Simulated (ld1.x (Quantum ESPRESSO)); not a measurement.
**nobelium (No), TM: configuration errors across variants**

```json
{
 "Element": "No",
 "Generator": "ld1.x (Quantum ESPRESSO) 7.5",
 "Type": "norm-conserving Troullier–Martins (Kleinman–Bylander form)",
 "Functional": "LDA (PZ)",
 "Relativity": "scalar-relativistic",
 "Frozen core": "[Rn]",
 "Valence charge": "16",
 "Reference configuration": "5f14 6d0 7s1 7p1",
 "Partial waves": "7p (bound): rc 4.00 bohr; 6d (bound, empty): rc 2.45 bohr; 5f (bound): rc 1.10 bohr; 7s (bound): rc 2.30 bohr",
 "Local potential": "the s channel",
 "Core correction": "Bessel-smoothed model core, default radius (core density twice the valence density)"
}
```

All-electron excitation energies from the reference (eV): (1) 5f14 6d0 7s2 7p0 -3.694; (2) 5f14 6d0 7s1 7p0 3.474; (3) 5f14 6d0 7s0 7p0 16.683; (4) 5f14 6d0 7s0 7p2 4.130; (5) 5f14 6d0 7s0 7p1 8.384; (6) 5f14 6d1 7s0 7p0 7.333; (7) 5f12 6d0 7s0 7p0 91.186; (8) 5f14 6d0 7s1 7p1 spin -0.394; (9) 5f14 6d0 7s1 7p0 spin 3.301.

Spin tests fill each open shell by Hund’s rule, majority spin first.

The default core radius of the base comes out at 0.74 bohr.

Tests that are not counted but printed errors over 1 eV. “local potential all-electron potential smoothed inside 2.05 bohr (lloc = -1)”: 5f14 6d0 7s0 7p1 (solver errors, printed error -1.1 eV).

2 further variants failed, have other tests or too few solved ones, and are left out.

A true bound ghost makes a file unfit for plane-wave use even where its test errors are small: the radial tests pick states by their node count and pass the ghost by. Where a test does run into it, the solver fails or the error is huge.

Errors AE − PS in meV (a dash: test not solved or not reliable):

```tsv
change	(1)	(2)	(3)	(4)	(5)	(6)	(7)	(8)	(9)	bound ghosts
base	-6.2	-2.9	-45	-18	-18	-22	-6243	+2.6	-5.6	none
wave 7s (bound): rc 2.30 bohr becomes 7s (bound): rc 3.46 bohr	-9.1	-2.7	-52	-22	-22	-21	-6060	+1.4	-6.6	none
wave 5f (bound): rc 1.10 bohr becomes 5f (bound): rc 1.24 bohr	-6.2	–	-45	-18	-18	-22	-6204	–	-5.6	none
local potential all-electron potential smoothed inside 2.05 bohr (lloc = -1)	-7.8	-3.1	-45	-20	–	-22	-3975	+2.6	-5.3	s, p
wave 6d (bound): rc 2.45 bohr becomes 6d (bound): rc 3.28 bohr	-6.2	-2.8	-45	-18	-18	–	-6243	+2.6	–	none
```

Give the same row for: core correction Bessel-smoothed model core inside 0.58 bohr.

-6.2, -2.8, -45, -18, -18, -22, -6242, +2.6, -5.6; bound ghosts: none.

Cost: 6 timed runs behind this took 3.3 to 3.5 s of wall time each (median 3.4 s), on one thread (processor not recorded).
